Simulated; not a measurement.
Species: Zr2+. Configuration: [Kr] 4d2.

All-electron calculation, scalar-relativistic Kohn-Sham, PBE, spin-polarised, spherical densities, finite nucleus; open shells are filled with parallel spins first (spin-orbit coupling, left out, can overturn this in heavy ions); Fermi nuclear charge, rms radius 4.2694 fm. Program: a radial shooting solver on a logarithmic mesh with Libxc functionals.

Energy parts (eV):
total: -97900.564
kinetic: 100661.542
electron-nucleus: -235181.845
Hartree: 39710.992
exchange-correlation: -3091.253

Orbitals (lengths in bohr, moments of r in powers of bohr; <r^-3> diverges for s and p1/2; r(90%) holds 90 % of the orbital's charge):
orbital  occ.  eigenvalue (eV)      <r^4>  <r^-3>  r(90%)
1s down     1        -17839.27  8.872e-06       -  0.0664
1s up       1        -17839.26  8.872e-06       -  0.0664
2s up       1        -2484.339   0.001674       -   0.251
2s down     1        -2484.172   0.001674       -   0.251
2p up       3        -2216.991   0.001202    2153   0.231
2p down     3        -2216.870   0.001202    2154   0.231
3s up       1        -419.2712    0.09048       -   0.678
3s down     1        -419.1837    0.09045       -   0.678
3p up       3        -332.1705     0.1019   346.3   0.700
3p down     3        -332.0736     0.1018   346.2   0.700
3d up       5        -189.2381     0.1218   45.04   0.728
3d down     5        -189.0846     0.1214   45.03   0.728
4s up       1         -69.4320      4.263       -    1.77
4s down     1         -68.3094      4.173       -    1.76
4p up       3         -47.4585      7.287   44.74    2.03
4p down     3         -46.1396      7.140   45.71    2.02
4d up       2         -17.9375      41.34   2.878    3.14
4d down     0         -16.3719      42.10   2.921    3.16

The highest occupied level is 4d up at -17.937 eV. The spin density at the nucleus is -1.724 e/bohr^3 (1s 0.001, 2s -0.295, 3s 0.199, 4s -1.629). The electron density at the nucleus is 7.609e+04 e/bohr^3 (large components only). Summed over all electrons, <r^2> = 30.26 bohr^2, which gives a Langevin (diamagnetic) susceptibility term of -24 x 10^-6 cm^3/mol.

Run on one thread of a shared host, so times are rough (AMD EPYC 7R43 64-Core Processor): 0.2 s of CPU time, 0.2 s wall, 15 iterations on 2198 mesh points.
